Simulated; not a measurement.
Polarisabilities and homonuclear dispersion coefficients (atomic units). Code: a radial shooting solver on a logarithmic mesh with Libxc functionals. Model: scalar-relativistic Kohn-Sham, PBE, spin-polarised, spherical densities, finite nucleus; open shells are filled with parallel spins first (spin-orbit coupling, left out, can overturn this in heavy ions); Fermi nuclear charge, rms radius of each element as measured or else 0.836 A^(1/3) + 0.57 fm. Response by self-consistent Sternheimer equations with the Hartree and adiabatic LDA kernel, the relativistic mass of each level held fixed and spin-orbit coupling left out. For heavy and open-shell atoms this level of theory can miss by tens of per cent. "Uncoupled" leaves out the induced potential. Quadrupole and octupole values are given only where no p, d or f shell is open.

species  configuration  alpha1 (bohr^3)  alpha1, uncoupled  alpha2 (bohr^5)  alpha3 (bohr^7)     C6     C8  recommended alpha1
Mo        [Kr] 4d5 5s1            74.29              126.3                -                -  774.2      -            87 +/- 6
Tl+               [Hg]            19.80              39.28            94.28             1009  159.3   4127                   -
Th+       [Rn] 6d1 7s2            83.97              139.2                -                -   1194      -                   -
C         [He] 2s2 2p2            13.55              17.89                -                -  54.54      -        11.3 +/- 0.4
H                  1s1            5.620              5.464            24.76            271.5  8.668  211.5   4.50711 +/- 3e-05
Dy       [Xe] 4f10 6s2            155.3              328.3                -                -   2306      -          163 +/- 15
Md       [Rn] 5f13 7s2            113.3              196.5                -                -   1558      -          109 +/- 20

Recommended values: Schwerdtfeger and Nagle, table of static dipole polarisabilities (2023 update), measured or computed.

Time and hardware: 7 timed runs behind this took 0.16 to 4.3 s of wall time each (median 3.1 s), on one thread (processor not recorded).
